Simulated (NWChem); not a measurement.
System: AlH5O; SMILES of its parts O.[AlH3]

```xyz
7

Al     0.0000     0.7927     0.0092
H      0.0032     1.2240     1.5440
H      1.3707     0.9124    -0.8179
H     -1.3740     0.9122    -0.8123
O      0.0000    -1.2649     0.0887
H      0.7811    -1.6173    -0.3711
H     -0.7812    -1.6170    -0.3709
```
Atoms are numbered in this order, from 1.

Computed with NWChem. Geometry: optimised at B3LYP/6-31G* (spherical d). Ions are spin-unrestricted doublets at the neutral geometry; other ion states weren't tried. Functional: LC-ωPBE (HJS hole) with def2-SVP; rows give the range parameter ω in 1/bohr.

```csv
range parameter (1/bohr),"vertical ionisation energy, ΔSCF (eV)",−ε(HOMO) (eV),ΔSCF minus −ε(HOMO) (eV)
0.10,9.75,7.73,2.02
0.15,…,…,…
0.30,10.20,9.79,0.41
0.40,10.39,10.39,0.00
0.50,10.51,10.79,-0.28
```

Q: Fill in the missing entries.

A: 
- 0.15, vertical ionisation energy, ΔSCF (eV): 9.83
- 0.15, −ε(HOMO) (eV): 8.37
- 0.15, ΔSCF minus −ε(HOMO) (eV): 1.46
